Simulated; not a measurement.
Calculated with an electronic-structure code (gas phase, PBE0-D4/def2-TZVP geometries, no zero-point term in ΔE). CCSD(T)/CBS adds triple-zeta CCSD(T) − MP2 to the extrapolated MP2 energy (def2 sets, frozen cores). This one scheme is used for every species. Functionals use def2-TZVPP. Each species was taken in one conformer, which may not be the lowest.

Reaction (substitution at a C–C bond): `CC[SiH](F)F` + `BO` → `BOC[SiH](F)F` + CH₄

```tsv
level	ΔE (kJ/mol)
PBE	53.1
SCS-MP2/def2-TZVPP	58.3
```

Task: What does CCSD(T)/CBS give? (An estimate is asked.)

Result: Computed: +58.9 kJ/mol. The listed levels differ from it by -5.8, -0.6 kJ/mol.

Largest T1 diagnostic among the species: 0.014.

In def2-TZVPP, CCSD(T) changes the Hartree–Fock value by +4.1 kJ/mol (the triples alone add −0.7 kJ/mol) and MP2 changes it by +9.6 kJ/mol. From PBE to PBE0 (25 % exact exchange), in def2-TZVPP and without D4, ΔE moves by +4.9 kJ/mol.

CCSD(T)/CBS has its own doubt, a few kJ/mol and more with outer-core shells, so smaller differences from it don't rank the levels.

Wall-clock times of runs on species here: CCSD(T)/def2-TZVPP single point (4 runs), 0.55 s to 3.4 min each. They ran on 2 to 4 threads of Arm Neoverse V1 or Intel Xeon Platinum 8488C (where recorded). Some shared hosts; development build.
